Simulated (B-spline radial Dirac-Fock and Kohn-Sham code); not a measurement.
Bk 5f5/2: cross section and angular parameters

System: the free berkelium atom in the configuration [Rn] 5f9 7s2; threshold 9.29 eV (orbital energy of the model). Level of theory: Dirac-Hartree-Slater photoionisation with a Latter tail; cross sections with all multipoles, angular parameters from the dipole term and its interference with E2; an atomic code on a B-spline grid.

For linearly polarised light dσ/dΩ = σ/(4π) [1 + β P₂(cos θ) + (δ + γ cos²θ) sin θ cos φ], with θ from the polarisation vector and φ the angle between the beam and the projection of the electron momentum on the plane normal to the polarisation.

```
hν (eV)  σ (kb)       β       γ       δ
   55.1    6980   0.399   0.002   0.009
     60    7390   0.376   0.001   0.009
   66.8    7700   0.362   0.000   0.009
    101    5350   0.449  -0.004   0.009
    147    1300   0.808  -0.035   0.007
    150    1160   0.841  -0.039   0.007
    200     128   1.625  -0.243   0.031
    257    25.5  -0.765  -0.429   0.142
    285    44.5  -0.900  -0.090   0.065
    341    86.6  -0.322   0.037   0.015
    498     119   0.334   0.023  -0.006
    623     103   0.565  -0.004  -0.004
    684    93.3   0.645  -0.013  -0.001
    725       ?       ?       ?       ?
   1000    51.6   0.895  -0.024   0.015
   1210    35.1   0.983  -0.004   0.026
 1253.6    32.5   0.997   0.002   0.029
   1260    32.2   0.999   0.003   0.029
 1486.9    22.0   1.053   0.041   0.040
   2000    10.4   1.113   0.154   0.064
   2110    8.99   1.119   0.180   0.068
   2400    6.29   1.128   0.252   0.080
   3010    3.24   1.127   0.404   0.104
   3180    2.74   1.123   0.446   0.111
   4390   0.981   1.083   0.721   0.155
   7640   0.141   0.953   1.283   0.267
   7680   0.138   0.951   1.289   0.268
   9670  0.0578   0.883   1.536   0.333
  15000  0.0102   0.743   1.990   0.494
```

**Question.** Give the values at 725 eV.

**Answer.** σ = 86.7 kb, β = 0.691, γ = -0.018, δ = 0.000.

Values without a named source are computed, but for edge energies of neutral atoms, which are taken from tables.
